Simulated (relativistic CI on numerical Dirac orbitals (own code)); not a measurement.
**Line list: Forbidden lines, Hs CII**

These numbers are calculated, not measured: Dirac-Coulomb-Breit CI, separate exchange-only KLI orbitals for each configuration, model QED, unscaled Slater integrals (own radial code, finite nucleus).

CI space (outside the closed core 1s2): 2s²2p³, 2s2p⁴, 2p⁵, 2s²2p²3s, 2s²2p²3p, 2s²2p²3d, 2p⁴3s, 2p⁴3p, 2s2p³3s, 2p⁴3d, 2s2p³3p, 2s²2p²4s, 2s²2p²4p, 2s2p³3d, 2s²2p²4d, 2s²2p3s², 2s²2p²4f, 2s²2p3s3p, 2s²2p3s3d, 2s²2p²5s, 2s²2p3p², 2s²2p²5p, 2s²2p²5d, 2s²2p²5f, 2s²2p²5g, 2s²2p3p3d, 2s²2p3d², 2s2p²3s², 2s2p³4s, 2s2p³4p, 2s2p²3s3p, 2s2p³4d, 2s2p³4f, 2s2p²3s3d, 2s2p²3p², 2s2p²3p3d. Levels of other configurations are missing.

| λ vac (Å) | Lower | Upper | Type | A (s⁻¹) | gf | Branching (%) |
| --- | --- | --- | --- | --- | --- | --- |
| 0.3319 | 2s²2p³ ²P°3/2 [1] | 2s²2p²4p ²D°5/2 [146] | E2 | 5.94e+12 | 5.89e-04 | 2.7 |
| 0.3320 | 2s²2p³ ²P°3/2 [1] | 2s²2p²4p ²F°7/2 [144] | E2 | 7.61e+12 | 1.01e-03 | 3.7 |
| 0.3321 | 2s²2p³ ²P°3/2 [1] | 2s²2p²4p ²D°3/2 [143] | E2 | 7.42e+12 | 4.90e-04 | 3.9 |
| 0.3898 | 2s²2p³ ²P°3/2 [1] | 2s²2p²5f ²F°7/2 [94] | E2 | 3.77e+13 | 6.87e-03 | 4.3 |
| 0.3953 | 2s²2p³ ²P°3/2 [1] | 2s2p³3d ²F°7/2 [87] | E2 | 1.17e+14 | 2.19e-02 | 4.0 |
| 0.3964 | 2s²2p³ ²P°3/2 [1] | 2s2p³3d ²P°1/2 [86] | E2 | 1.91e+14 | 9.02e-03 | 2.4 |
| 0.3968 | 2s²2p³ ²P°3/2 [1] | 2s2p³3d ²D°3/2 [85] | E2 | 1.87e+14 | 1.76e-02 | 3.0 |
| 0.4021 | 2s²2p³ ²P°3/2 [1] | 2s2p³3d ⁴D°1/2 [79] | E2 | 1.14e+14 | 5.51e-03 | 5.1 |
| 0.4023 | 2s²2p³ ²P°3/2 [1] | 2s2p³3d ²F°5/2 [78] | E2 | 5.63e+13 | 8.20e-03 | 4.1 |
| 0.4024 | 2s²2p³ ²P°3/2 [1] | 2s2p³3d ²D°3/2 [77] | E2 | 8.58e+13 | 8.33e-03 | 4.1 |
| 0.4044 | 2s²2p³ ²P°3/2 [1] | 2s2p³3d ²F°7/2 [68] | E2 | 1.13e+14 | 2.21e-02 | 21.9 |
| 0.4045 | 2s²2p³ ²P°3/2 [1] | 2s2p³3d ⁴D°5/2 [66] | E2 | 6.64e+13 | 9.78e-03 | 7.0 |
| 0.4129 | 2s²2p³ ²P°3/2 [1] | 2s²2p²3p ²P°1/2 [50] | E2 | 8.03e+12 | 4.11e-04 | 5.6 |
| 0.4135 | 2s²2p³ ²P°3/2 [1] | 2s²2p²3p ²D°5/2 [49] | E2 | 1.19e+13 | 1.83e-03 | 10.0 |
| 0.4142 | 2s²2p³ ²P°3/2 [1] | 2s²2p²3p ²F°7/2 [47] | E2 | 1.42e+13 | 2.93e-03 | 11.9 |
| 0.4143 | 2s²2p³ ²P°3/2 [1] | 2s²2p²3p ²D°3/2 [46] | E2 | 1.22e+13 | 1.25e-03 | 10.1 |
| 0.4143 | 2s²2p³ ²P°3/2 [1] | 2s²2p²3p ⁴D°5/2 [44] | M1 | 2.42e+12 | 3.74e-04 | 2.1 |
| 0.4143 | 2s²2p³ ²P°3/2 [1] | 2s²2p²3p ⁴D°5/2 [44] | E2 | 2.64e+12 | 4.08e-04 | 2.3 |
| 0.4334 | 2s²2p³ ²P°3/2 [1] | 2s²2p²4f ²F°7/2 [42] | E2 | 6.26e+13 | 1.41e-02 | 4.0 |
| 0.4385 | 2s²2p³ ²D°5/2 [3] | 2s²2p²4p ²P°1/2 [147] | E2 | 8.25e+12 | 4.76e-04 | 3.4 |
| 0.4390 | 2s²2p³ ²D°5/2 [3] | 2s²2p²4p ²F°7/2 [144] | E2 | 4.24e+12 | 9.79e-04 | 2.1 |
| 0.4398 | 2s²2p³ ²P°3/2 [1] | 2s²2p²4p ²P°3/2 [37] | E2 | 5.99e+12 | 6.95e-04 | 3.0 |
| 0.5757 | 2s²2p³ ²D°5/2 [3] | 2s²2p²3d ²G9/2 [63] | M2 | 1.71e+12 | 8.48e-04 | 52.8 |
| 0.5920 | 2s²2p³ ⁴S°3/2 [2] | 2s²2p²3p ²P°1/2 [50] | E2 | 1.03e+13 | 1.08e-03 | 7.1 |
| 0.5924 | 2s²2p³ ²D°5/2 [3] | 2s²2p²3p ²P°1/2 [50] | E2 | 1.83e+13 | 1.92e-03 | 12.6 |
| 0.5949 | 2s²2p³ ⁴S°3/2 [2] | 2s²2p²3p ²P°1/2 [45] | E2 | 7.99e+12 | 8.48e-04 | 6.8 |
| 0.5950 | 2s²2p³ ⁴S°3/2 [2] | 2s²2p²3p ⁴D°5/2 [44] | E2 | 9.03e+12 | 2.88e-03 | 7.8 |
| 0.5952 | 2s²2p³ ²D°5/2 [3] | 2s²2p²3p ²F°7/2 [47] | E2 | 1.02e+13 | 4.33e-03 | 8.5 |
| 0.5952 | 2s²2p³ ²D°5/2 [3] | 2s²2p²3p ²D°3/2 [46] | E2 | 7.78e+12 | 1.65e-03 | 6.5 |
| 0.5960 | 2s²2p³ ²P°3/2 [1] | 2s²2p²3p ²P°3/2 [16] | E2 | 1.42e+13 | 3.02e-03 | 12.7 |
| 0.5968 | 2s²2p³ ²P°1/2 [4] | 2s²2p²3p ²D°5/2 [49] | E2 | 5.66e+12 | 1.81e-03 | 4.7 |
| 0.5969 | 2s2p⁴ ⁴P5/2 [5] | 2s2p³3p ⁴D7/2 [58] | E2 | 9.99e+12 | 4.27e-03 | 9.1 |
| 0.5969 | 2s²2p³ ²P°1/2 [4] | 2s²2p²3p ⁴S°3/2 [48] | E2 | 5.60e+12 | 1.20e-03 | 4.9 |
| 0.6792 | 2s²2p³ ²D°5/2 [3] | 2s²2p²3p ²P°3/2 [28] | E2 | 1.28e+13 | 3.53e-03 | 27.1 |
| 0.6819 | 2s²2p³ ²P°3/2 [10] | 2s²2p²3p ²D°5/2 [108] | E2 | 1.63e+13 | 6.83e-03 | 27.9 |
| 0.6828 | 2s²2p³ ⁴S°3/2 [2] | 2s²2p²3p ²F°5/2 [27] | E2 | 3.30e+12 | 1.38e-03 | 13.7 |
| 0.6830 | 2s²2p³ ⁴S°3/2 [2] | 2s²2p²3p ⁴D°3/2 [26] | E2 | 1.33e+13 | 3.73e-03 | 59.1 |
| 0.6831 | 2s²2p³ ⁴S°3/2 [2] | 2s²2p²3p ⁴P°1/2 [25] | E2 | 7.12e+12 | 9.96e-04 | 33.5 |
| 0.6833 | 2s²2p³ ²D°5/2 [3] | 2s²2p²3p ²F°5/2 [27] | E2 | 1.32e+13 | 5.55e-03 | 55.0 |
| 0.6846 | 2s²2p³ ²P°3/2 [1] | 2s²2p²3p ²P°1/2 [9] | E2 | 2.35e+13 | 3.30e-03 | 87.1 |
| 0.6874 | 2s²2p³ ²P°1/2 [4] | 2s²2p²3p ²F°5/2 [27] | E2 | 4.58e+12 | 1.95e-03 | 19.1 |
| 1.1407 | 2s²2p²3d ²D3/2 [17] | 2s²2p²5g ²G7/2 [95] | E2 | 1.16e+13 | 1.81e-02 | 2.4 |
| 1.1993 | 2s²2p²3d ²D5/2 [18] | 2s²2p²5g ²G9/2 [96] | E2 | 1.24e+13 | 2.67e-02 | 2.6 |
| 1.3381 | 2s²2p³ ⁴S°3/2 [2] | 2s²2p³ ²P°3/2 [10] | M1 | 6.05e+12 | 6.50e-03 | 35.9 |
| 1.3646 | 2s²2p³ ²P°3/2 [1] | 2s²2p³ ⁴S°3/2 [2] | M1 | 5.84e+12 | 6.53e-03 | 99.0 |

Terms are leading LS components. Brackets give the number of a level in order of energy, since labels repeat. The list gives strong lines, with weight on those to low levels, among the lowest 154 of 1461 levels, so that lines to higher ones, which can be the strongest, are missing. Levels whose partners in the same complex of configurations lie outside the list can be far off, and so can their lines. Rates are taken at the computed energies, electric ones in the length gauge.

At this charge energies of transitions that change n are usually good to better than 1 %, and those within a shell (Δn = 0) to a few per cent.

LS names give the leading component of a level, which can be under half, so a name can repeat, a term be missing and a line seem to break the LS rules.

Run time: the run behind this took 2.4 s of wall time on one thread (processor not recorded).
